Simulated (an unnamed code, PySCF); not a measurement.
C₃H₆OSi, SMILES O=C1CC[SiH2]1. Atoms are numbered in the order given.

```xyz
11

O      1.9931    -0.0070     0.7248
C      0.8409    -0.0305     0.3947
C     -0.2915    -0.9535     0.9014
C     -1.3932    -0.6470    -0.1558
Si    -0.3933     0.8130    -0.8665
H      0.0286    -2.0066     0.9700
H     -0.5787    -0.6302     1.9174
H     -2.3824    -0.4237     0.2683
H     -1.5120    -1.4675    -0.8803
H     -0.8600     2.1714    -0.4612
H     -0.0712     0.8170    -2.3229
```
Charge 0, spin multiplicity 1.

The structure is a stationary point at ωB97X-D3(BJ)/def2-SVP. The structure was generated by enumeration, and PubChem lists no compound with its InChIKey, so it may never have been made.

Vertical ionisation energy (IE) and electron affinity (EA) in eV. Rows of orbital energies are one-electron estimates. Where ΔSCF, EOM or ADC give a negative EA the extra electron is unbound and the value depends on the basis.

| level | IE | EA |
|---|---|---|
| −ε(HOMO), −ε(LUMO), CAM-B3LYP/def2-TZVP (PySCF) | 8.00 | 0.24 |
| −ε(HOMO), −ε(LUMO), PBE/def2-TZVP (PySCF) | 5.33 | 2.56 |
| ΔSCF, CAM-B3LYP/def2-SVPD (unnamed code), final states of multiplicity 2 and 2 | 8.94 | -0.40 |
| ΔSCF, PBE/def2-SVPD (unnamed code), final states of multiplicity 2 and 2 | 8.68 | -0.25 |

Q: What vertical singlet–triplet gap does ΔSCF give with CAM-B3LYP/def2-SVPD (unnamed code) and with PBE/def2-SVPD (unnamed code)? (Estimate from the structure and the level; the computed values follow.)

A: 2.62 and 2.49 eV (triplet above singlet where positive).
